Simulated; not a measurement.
Results of a calculation; reference values are marked as such.
Task: Species: the thorium ion Th5+. Configuration: [Xe] 4f14 5d9.75 6s2 6p5 5f0.25 (fractional occupations, a model configuration). Code: a radial shooting solver on a logarithmic mesh with Libxc functionals. Model: Dirac Kohn-Sham, LDA (Slater exchange, Perdew-Zunger correlation), spin-unpolarised, spherical densities, finite nucleus; open shells are shared between the two j in proportion to 2j + 1; Fermi nuclear charge, rms radius 5.7848 fm. Some entries of the table are withheld. Estimate them.

| orbital | occ. | eigenvalue (hartree) | r(max) (bohr) |
|---|---|---|---|
| 1s1/2 | 2 | -4028.942 | 0.008460 |
| 2s1/2 | 2 | -747.9239 | 0.05024 |
| 2p1/2 | 2 | (1) | 0.03602 |
| 2p3/2 | 4 | (2) | 0.04470 |
| 3s1/2 | 2 | -188.7712 | 0.1417 |
| 3p1/2 | 2 | -176.6420 | 0.1312 |
| 3p3/2 | 4 | -147.7858 | 0.1485 |
| 3d3/2 | 4 | -128.0850 | 0.1143 |
| 3d5/2 | 6 | -122.1568 | 0.1190 |
| 4s1/2 | 2 | -48.77127 | 0.3157 |
| 4p1/2 | 2 | -43.31607 | 0.3117 |
| 4p3/2 | 4 | -35.86804 | 0.3457 |
| 4d3/2 | 4 | -27.04070 | 0.3338 |
| 4d5/2 | 6 | -25.66207 | 0.3437 |
| 4f5/2 | 6 | (3) | 0.2938 |
| 4f7/2 | 8 | (4) | 0.2981 |
| 5s1/2 | 2 | -12.14130 | 0.6603 |
| 5p1/2 | 2 | (5) | 0.6808 |
| 5p3/2 | 4 | (6) | 0.7529 |
| 5d3/2 | 3.9 | -5.24497 | 0.8200 |
| 5d5/2 | 5.85 | -4.98927 | 0.8440 |
| 6s1/2 | 2 | -3.36633 | 1.397 |
| 6p1/2 | 1.66667 | -2.72976 | 1.514 |
| 6p3/2 | 3.33333 | -2.39501 | 1.680 |
| 5f5/2 | 0.107143 | -1.83903 | 1.108 |
| 5f7/2 | 0.142857 | -1.80927 | 1.126 |
| 6d3/2 | 0 | (7) | 2.068 |
| 6d5/2 | 0 | (8) | 2.124 |
| 7s1/2 | 0 | -1.39701 | 2.861 |

Result: 
(1) 2p1/2 eigenvalue (hartree): -721.6339
(2) 2p3/2 eigenvalue (hartree): -595.6195
(3) 4f5/2 eigenvalue (hartree): -14.07052
(4) 4f7/2 eigenvalue (hartree): -13.71885
(5) 5p1/2 eigenvalue (hartree): -10.05090
(6) 5p3/2 eigenvalue (hartree): -8.32534
(7) 6d3/2 eigenvalue (hartree): -1.57505
(8) 6d5/2 eigenvalue (hartree): -1.53422

Time and hardware: the calculation behind this took 0.21 s on one thread (processor not recorded).
